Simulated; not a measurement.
Reactions of `[NH2][GeH]([F])[SiH3]`.

Calculated with an electronic-structure code (gas phase, PBE0-D4/def2-TZVP geometries, no zero-point term in ΔE). CBS: MP2 limit from def2 TZ/QZ plus the TZ coupled-cluster correction, frozen cores. This one scheme is used for every species, atoms too. Open shells (•) are unrestricted, without spin–orbit coupling. Spin–orbit coupling would lower the free atoms: a little for F, Si; clearly for Ge. For Ge outer-core shells are correlated without core-valence functions, so the limit isn't a true one: a few kJ/mol of doubt a bond, and 10 to 20 or more in all where bonds break to atoms. Scalar relativity is left out up to krypton. Each species was taken in one conformer, which may not be the lowest.

(1) Order these by ΔE at CCSD(T)/CBS, lowest first. (An estimate is asked.)
A. `[NH2][GeH]([F])[SiH3]` → F• + Ge• + 6 H• + N• + Si•
B. `[NH2][GeH]([F])[SiH3]` + `C=C[SiH2][AlH2]` → `[F][GeH]([AlH2])[SiH3]` + `C=C[SiH2]N`
C. `[NH2][GeH]([F])[SiH3]` → `[NH2][GeH]` + `F[SiH3]`
D. `[NH2][GeH]([F])[SiH3]` + CH₃SH → `C[S][GeH]([NH2])[F]` + SiH₄
E. `[NH2][GeH]([F])[SiH3]` + CH₄ → `[CH3][GeH]([NH2])[F]` + SiH₄
F. `[NH2][GeH]([F])[SiH3]` → `[NH2][GeH2][F]` + `[SiH2]`
G. `[NH2][GeH]([F])[SiH3]` + H₂ → `[NH2][GeH2][F]` + SiH₄
H. `[NH2][GeH]([F])[SiH3]` → `[F][GeH]` + `N[SiH3]`

Largest T1 diagnostic: 0.015, for `[NH2][GeH]`.

Results:

(1) B (-52.1 kJ/mol), D (-40.2 kJ/mol), G (-7.5 kJ/mol), E (+15.2 kJ/mol), C (+42.1 kJ/mol), H (+109.0 kJ/mol), F (+248.5 kJ/mol), A (+3104.8 kJ/mol).

Wall-clock times of runs on species here (2 to 11 atoms): PBE0-D4/def2-TZVP relaxation (16 runs), 0.15 s to 2.1 min each on 2 to 4 threads, plus one NVIDIA H100 GPU for one of the runs; PBE0-D4/def2-TZVP vibrational analysis (13 runs), 0.15 s to 5.3 min each on 2 to 4 threads. They ran on various AMD EPYC, Arm Neoverse and Intel Xeon processors (where recorded). Some hosts and some GPUs were shared, so the times are rough. The program was a development build.
